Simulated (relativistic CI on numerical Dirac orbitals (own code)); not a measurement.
**Electric-dipole lines of Ds⁶¹⁺**

Method of calculation: Dirac-Coulomb-Breit CI, orbitals from a KLI potential per configuration, model QED, unscaled Slater integrals (own radial code, finite nucleus).

CI space (outside the closed core [Ar] 3d10): 4s2 4p6 4d10 4f3, 4s2 4p6 4d9 4f4, 4s2 4p6 4d10 4f2 5s, 4s2 4p5 4d10 4f4, 4s2 4p6 4d10 4f2 5p, 4s2 4p6 4d10 4f 5s2, 4s 4p6 4d10 4f4, 4s2 4p6 4d9 4f3 5s, 4s2 4p6 4d10 4f 5s 5p, 4s2 4p6 4d10 4f2 5d, 4s2 4p6 4d9 4f2 5s2, 4s2 4p6 4d10 4f2 6s, 4s 4p6 4d10 4f2 5s2. Levels of other configurations are missing.

```
λ vac (Å)                         Lower                          Upper   A (s⁻¹)        gf  Branching (%)
   25.713  4s2 4p6 4d10 4f3 4I°_9/2 [1]  4s2 4p6 4d9 4f4 4K_11/2 [192]  2.58e+12  3.06e+00           99.5
   25.734  4s2 4p6 4d10 4f3 4I°_9/2 [1]  4s2 4p6 4d9 4f4 4K_11/2 [190]  2.76e+12  3.28e+00           99.5
   25.779  4s2 4p6 4d10 4f3 4I°_9/2 [1]  4s2 4p6 4d9 4f4 4I_11/2 [182]  1.83e+10  2.19e-02           46.9
   26.007  4s2 4p6 4d10 4f3 4I°_9/2 [1]  4s2 4p6 4d9 4f4 4G_11/2 [162]  1.49e+11  1.81e-01           97.8
   26.229  4s2 4p6 4d10 4f3 4I°_9/2 [1]   4s2 4p6 4d9 4f4 2G_9/2 [143]  3.42e+10  3.52e-02           93.8
   26.273  4s2 4p6 4d10 4f3 4I°_9/2 [1]   4s2 4p6 4d9 4f4 4I_9/2 [141]  2.43e+12  2.51e+00           99.8
   26.300  4s2 4p6 4d10 4f3 4I°_9/2 [1]   4s2 4p6 4d9 4f4 2G_9/2 [139]  1.44e+11  1.49e-01           96.4
   26.338  4s2 4p6 4d10 4f3 2D°_3/2 [2]   4s2 4p6 4d9 4f4 4G_5/2 [186]  1.61e+12  1.01e+00           72.8
   26.344  4s2 4p6 4d10 4f3 2D°_3/2 [2]   4s2 4p6 4d9 4f4 4D_1/2 [184]  1.79e+12  3.73e-01           99.7
   26.356  4s2 4p6 4d10 4f3 4I°_9/2 [1]  4s2 4p6 4d9 4f4 2H_11/2 [136]  1.39e+10  1.73e-02           88.1
   26.407  4s2 4p6 4d10 4f3 4I°_9/2 [1]   4s2 4p6 4d9 4f4 2G_9/2 [134]  2.27e+10  2.38e-02           84.1
   26.432  4s2 4p6 4d10 4f3 2D°_3/2 [2]   4s2 4p6 4d9 4f4 4D_1/2 [174]  1.20e+11  2.52e-02           68.8
   26.447  4s2 4p6 4d10 4f3 4I°_9/2 [1]  4s2 4p6 4d9 4f4 2H_11/2 [131]  6.52e+10  8.20e-02           97.2
   26.537  4s2 4p6 4d10 4f3 4I°_9/2 [1]   4s2 4p6 4d9 4f4 4H_7/2 [130]  1.55e+12  1.31e+00           95.4
   26.593  4s2 4p6 4d10 4f3 2D°_3/2 [2]   4s2 4p6 4d9 4f4 4D_5/2 [161]  5.82e+10  3.70e-02           83.5
   26.639  4s2 4p6 4d10 4f3 4I°_9/2 [1]   4s2 4p6 4d9 4f4 2F_7/2 [127]  9.41e+10  8.01e-02           82.2
   26.649  4s2 4p6 4d10 4f3 2D°_3/2 [2]   4s2 4p6 4d9 4f4 4F_3/2 [157]  5.72e+11  2.44e-01           68.5
   26.691  4s2 4p6 4d10 4f3 2D°_3/2 [2]   4s2 4p6 4d9 4f4 4F_3/2 [154]  5.06e+11  2.16e-01           68.7
   26.726  4s2 4p6 4d10 4f3 2F°_5/2 [3]   4s2 4p6 4d9 4f4 4G_5/2 [186]  6.00e+11  3.86e-01           27.1
   26.831  4s2 4p6 4d10 4f3 4I°_9/2 [1]   4s2 4p6 4d9 4f4 2G_9/2 [125]  5.36e+10  5.79e-02           94.8
   26.845  4s2 4p6 4d10 4f3 4I°_9/2 [1]   4s2 4p6 4d9 4f4 4F_7/2 [124]  6.63e+10  5.73e-02           87.8
   26.906  4s2 4p6 4d10 4f3 2D°_3/2 [2]   4s2 4p6 4d9 4f4 2F_5/2 [138]  1.26e+11  8.21e-02           95.6
   26.916  4s2 4p6 4d10 4f3 2D°_3/2 [2]   4s2 4p6 4d9 4f4 4P_1/2 [137]  1.81e+11  3.94e-02           97.7
   27.047  4s2 4p6 4d10 4f3 2F°_5/2 [3]   4s2 4p6 4d9 4f4 4F_3/2 [157]  2.57e+11  1.13e-01           30.7
   27.090  4s2 4p6 4d10 4f3 2F°_5/2 [3]   4s2 4p6 4d9 4f4 4F_3/2 [154]  2.22e+11  9.77e-02           30.1
   27.170  4s2 4p6 4d10 4f3 4I°_9/2 [1]   4s2 4p6 4d9 4f4 2G_9/2 [115]  1.50e+10  1.65e-02           81.8
   27.187  4s2 4p6 4d10 4f3 2D°_3/2 [2]   4s2 4p6 4d9 4f4 4D_3/2 [128]  8.99e+10  3.99e-02           67.6
   27.557  4s2 4p6 4d10 4f3 2F°_5/2 [3]   4s2 4p6 4d9 4f4 4H_7/2 [130]  7.16e+10  6.52e-02            4.4
   27.601  4s2 4p6 4d10 4f3 2F°_5/2 [3]   4s2 4p6 4d9 4f4 4D_3/2 [128]  3.97e+10  1.81e-02           29.8
   28.380  4s2 4p6 4d10 4f3 2G°_9/2 [5]  4s2 4p6 4d9 4f4 4K_11/2 [175]  1.64e+10  2.38e-02           48.2
```

Terms are leading LS components. Brackets give the number of a level in order of energy, since labels repeat. The list gives strong lines, with weight on those to low levels, without lines whose two gauges differ by over a factor of 2.5, among the lowest 200 of 2977 levels, so that lines to higher ones, which can be the strongest, are missing. Levels whose partners in the same complex of configurations lie outside the list can be far off, and so can their lines. Rates are taken at the computed energies, electric ones in the length gauge.

At this charge energies of transitions that change n are usually good to better than 1 %, and those within a shell (Δn = 0) to a few per cent.

LS names give the leading component of a level, which can be under half, so a name can repeat, a term be missing and a line seem to break the LS rules.

Cost: the run behind this took 3.2 s (wall time) on one thread (processor not recorded).
